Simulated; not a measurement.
Reactions of ClH5OSiSn, SMILES `[OH][SnH2][SiH2]Cl`.

Gas-phase electronic energies from the program, PBE0-D4/def2-TZVP geometries. CCSD(T)/CBS adds triple-zeta CCSD(T) − MP2 to the extrapolated MP2 energy (def2 sets, frozen cores). This one scheme is used for every species. DFT in def2-TZVPP. Elements past krypton have def2 core potentials. For Ge, Se, Sn outer-core shells are correlated without core-valence functions, which leaves a few kJ/mol of doubt a bond. Scalar relativity is left out up to krypton. Each species was taken in one conformer, which may not be the lowest.

```csv
reaction,PBE-D4 (kcal/mol),ωB97X-V (kcal/mol)
`[OH][SnH2][SiH2]Cl` + `C[O][GeH2][Cl]` → `Cl[SiH2][GeH2][Cl]` + `C[O][SnH2][OH]`,2.7,2.9
`[OH][SnH2][SiH2]Cl` + `N[Si](Cl)(Cl)Cl` → `Cl[SiH2]N[Si](Cl)(Cl)Cl` + `[OH][SnH3]`,-7.7,-11.6
`[OH][SnH2][SiH2]Cl` + `OCCCF` → `FCC[SiH2]Cl` + `O[CH2][SnH2][OH]`,6.2,4.5
`[OH][SnH2][SiH2]Cl` + `Cl[CH]1[CH2][GeH2]1` → `Cl[SiH2][SnH3]` + `[OH][Ge@@H]1[CH2][C@@H]1Cl`,-0.1,-1.5
`[OH][SnH2][SiH2]Cl` + `NC[SiH3]` → `[SiH3]CN[SiH2]Cl` + `[OH][SnH3]`,-8.2,-11.8
`[OH][SnH2][SiH2]Cl` + `[SiH3]S` → `[SiH3]S[SiH2]Cl` + `[OH][SnH3]`,-10.2,-12.0
`[OH][SnH2][SiH2]Cl` + `CC(N)O` → `[CH3][SnH2][SiH2]Cl` + `NC(O)O`,5.9,6.4
`[OH][SnH2][SiH2]Cl` + `S[SiH2]Cl` → `Cl[SiH2]S[SiH2]Cl` + `[OH][SnH3]`,-9.6,-11.5
`[OH][SnH2][SiH2]Cl` + HCl → dichlorosilane + `[OH][SnH3]`,-15.6,-19.2
`[OH][SnH2][SiH2]Cl` + `C[Se][AlH2]` → `[OH][SnH2][AlH2]` + `C[Se][SiH2]Cl`,8.6,8.7
```

Problem. Give the CCSD(T)/CBS values in the same order. (Estimate.)

Solution. Computed: 2.2, -11.0, 4.0, 0.4, -10.9, -11.4, 7.1, -11.0, -17.8, 8.7 kcal/mol.

Largest T1 diagnostic: 0.014, for `[OH][SnH2][AlH2]`.

Wall times of runs on species here (2 to 13 atoms): PBE-D4/def2-TZVPP single point (27 runs), 0.25 to 8 s each on 2 to 4 threads, plus one NVIDIA H100 GPU for one of the runs; PBE0-D4/def2-TZVP vibrational analysis (16 runs), 1.5 s to 2.3 min each on 2 to 4 threads. They ran on various AMD EPYC, Arm Neoverse and Intel Xeon processors (where recorded). Some hosts and some GPUs were shared with other jobs. The program was a development build.
